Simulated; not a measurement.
A set of 12 reactions (ligand exchange), with CCSD(T)/CBS values in kJ/mol:

```
                                                                              reaction      ΔE
`[SiH3][GeH2][SiH2][GeH2][SiH3]` + CH₃NH₂ → `C[NH][GeH2][SiH3]` + `[SiH3][GeH2][SiH3]`    38.9
                                 `C[O][SnH2][Se]C` + H₂S → `C[O][SnH2][SH]` + `C[SeH]`    24.5
                                `CC[SiH](N)[SiH3]` + `NBS` → `[SiH3]NBS` + `CC[SiH2]N`   -46.5
                                         `[Cl][Zn][Br]` + CH₃OH → `C[O][Zn][Cl]` + HBr   122.0
                               `F[SiH2][SiH3]` + `N[SiH2]S` → `N[SiH2]S[SiH2]F` + SiH₄   -86.3
 `[SiH3]C1B[SiH2][SiH2]1` + `O[Si](O)(O)F` → `O[Si](O)(F)O[SiH3]` + `B1C[SiH2][SiH2]1`   -86.8
                                             `B[SiH2]OC` + `OBF` → `BOBF` + `CO[SiH3]`  -138.3
                                                        `IB1BC1` + NH₃ → `NB1BC1` + HI   -30.0
                     `[Cl][Ge]([Cl])([Cl])[I]` + HBr → `[Cl][Ge]([Cl])([Cl])[Br]` + HI     6.5
             `C=CN([SiH2]Cl)[SiH2]Cl` + `[SiH3]S` → `[SiH3]S[SiH2]Cl` + `C=CN[SiH2]Cl`   -10.4
                               `CO[SiH2]C[SiH3]` + H₂Te → `[SiH3]C[SiH2][TeH]` + CH₃OH    28.2
                                         `CO[SiH2]OC` + H₂Se → `CO[SiH2][SeH]` + CH₃OH    47.2
```

Computed with an electronic-structure code on PBE0-D4/def2-TZVP structures; ΔE is electronic, products minus reactants. CCSD(T)/CBS adds triple-zeta CCSD(T) − MP2 to the extrapolated MP2 energy (def2 sets, frozen cores). This one scheme is used for every species. DFT in def2-TZVPP. B3LYP here is the variant with VWN-RPA as its local correlation; programs differ in this. Elements past krypton have def2 core potentials. For Br, Ge, I, Se, Sn, Te outer-core shells are correlated without core-valence functions, which leaves a few kJ/mol of doubt a bond. Scalar relativity is left out up to krypton. One conformer a species, not always the lowest. Close contacts that the SMILES don't draw, and that count in the energies: H···B 1.43 Å in `IB1BC1`.

Q: Give the mean, mean absolute and largest difference (level minus CCSD(T)/CBS, kJ/mol) for: r2SCAN-D4, PBE0-D4, B3LYP-D4, ωB97M-V, B2PLYP, B3LYP, HF/def2-TZVPP, MP2/def2-TZVPP, SCS-MP2/def2-TZVPP, CCSD/def2-TZVPP, CCSD(T)/def2-TZVPP, HF/def2-QZVPP, MP2/def2-QZVPP, SCS-MP2/def2-QZVPP. (Estimate.)

A: The calculation gave: 
```tsv
level	mean	mean absolute	largest
r2SCAN-D4	-1.1	4.3	-9.4
PBE0-D4	1.1	7.2	16.2
B3LYP-D4	-1.6	4.9	-19.4
ωB97M-V	-1.9	3.9	-14.1
B2PLYP	-3.4	6.6	11.9
B3LYP	-4.0	8.9	-22.5
HF/def2-TZVPP	-6.3	17.3	-29.1
MP2/def2-TZVPP	-1.9	4.8	10.5
SCS-MP2/def2-TZVPP	-3.3	6.6	-10.8
CCSD/def2-TZVPP	-1.4	5.7	12.0
CCSD(T)/def2-TZVPP	-0.8	4.1	8.6
HF/def2-QZVPP	-6.7	17.8	-30.7
MP2/def2-QZVPP	-1.5	4.4	13.6
SCS-MP2/def2-QZVPP	-3.0	5.3	-10.9
```

The largest T1 diagnostic in the set is 0.015, for `C[O][Zn][Cl]` (customary mark 0.02).

CCSD(T)/CBS is a level of theory with its own doubt, and the functionals carry their triple-zeta basis error, so these figures describe this set and don't rank the functionals.

Wall times of runs on species here (2 to 17 atoms): PBE0-D4/def2-TZVPP single point (44 runs), 0.25 to 8.5 s each on 2 to 4 threads, plus one NVIDIA H100 GPU for 5 of the runs; r2SCAN-D4/def2-TZVPP single point (44 runs), 0.45 to 9 s each on 2 to 4 threads, plus one NVIDIA H100 GPU for 5 of the runs; wB97M-V/def2-TZVPP single point (44 runs), 0.7 to 22 s each on 2 to 4 threads, plus one NVIDIA H100 GPU for 5 of the runs; CCSD(T)/def2-QZVPP single point (9 runs), 2.6 to 87 s each on 2 threads; PBE0-D4/def2-TZVP relaxation (44 runs), 0.6 s to 3.8 min each on 2 to 4 threads, plus one NVIDIA H100 GPU for 6 of the runs; PBE0-D4/def2-TZVP vibrational analysis (35 runs), 1.5 s to 3.7 min each on 2 to 4 threads, plus one NVIDIA H100 GPU for 2 of the runs. They ran on various AMD EPYC, Arm Neoverse and Intel Xeon processors (where recorded). Some hosts and some GPUs were shared, and the program was a development build.
